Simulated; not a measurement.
Reactions of C3H7FO, SMILES `CCC(O)F`.

Calculated with an electronic-structure code (gas phase, PBE0-D4/def2-TZVP geometries, no zero-point term in ΔE). CCSD(T)/CBS is the MP2 limit (def2-TZVPP, def2-QZVPP) plus CCSD(T) − MP2 in def2-TZVPP, frozen cores. This one scheme is used for every species. DFT in def2-TZVPP. B3LYP here is the variant with VWN-RPA as its local correlation; programs differ in this. Triplets are unrestricted, without spin–orbit coupling. For Ge, Se outer-core shells are correlated without core-valence functions, which leaves a few kJ/mol of doubt a bond. Scalar relativity is left out up to krypton. One conformer a species, not always the lowest.

| reaction | CCSD(T)/CBS(def2) (kJ/mol) |
| --- | --- |
| `CCC(O)F` + H₂S → `CCC(O)S` + H–F | 3 |
| `CCC(O)F` + `O[SiH2][SeH]` → `C[Se][SiH2]O` + `CC(O)F` | 10 |
| `CCC(O)F` → `[CH]F` + `CCO` | ? |
| `CCC(O)F` + H–F → `OC(F)CF` + CH₄ | 48 |
| `CCC(O)F` + CH₄ → `CCC(C)F` + H₂O | -10 |
| `CCC(O)F` + `OC(O)F` → `CCOC(O)F` + `OCF` | 62 |
| `CCC(O)F` + `NCN` → `CCNCN` + `OCF` | ? |
| `CCC(O)F` + CH₃NH₂ → `CNC(O)F` + `CC` | 2 |
| `CCC(O)F` + `[CH3][Ge]([OH])([OH])[OH]` → `C[O][Ge]([CH3])([OH])[OH]` + `CC(O)F` | 58 |
| `CCC(O)F` → `[CH2]` (triplet) + `CC(O)F` | ? |

**Question.** Fill in the missing values. (Estimate.)

**Answer.** The calculation gave: `CCC(O)F` → `[CH]F` + `CCO`: +425.1 kJ/mol; `CCC(O)F` + `NCN` → `CCNCN` + `OCF`: +51.9 kJ/mol; `CCC(O)F` → `[CH2]` (triplet) + `CC(O)F`: +435.5 kJ/mol.

Largest T1 diagnostic: 0.018, for `[CH]F`.

Wall times of runs on species here (2 to 15 atoms): PBE0-D4/def2-TZVPP single point (24 runs), 0.15 to 10 s each on 2 to 4 threads, plus one NVIDIA H100 GPU for 2 of the runs; PBE0-D4/def2-TZVP vibrational analysis (18 runs), 0.8 s to 3.9 min each on 2 to 4 threads. They ran on various AMD EPYC, Arm Neoverse and Intel Xeon processors (where recorded). Some hosts and some GPUs were shared with other jobs. The program was a development build.
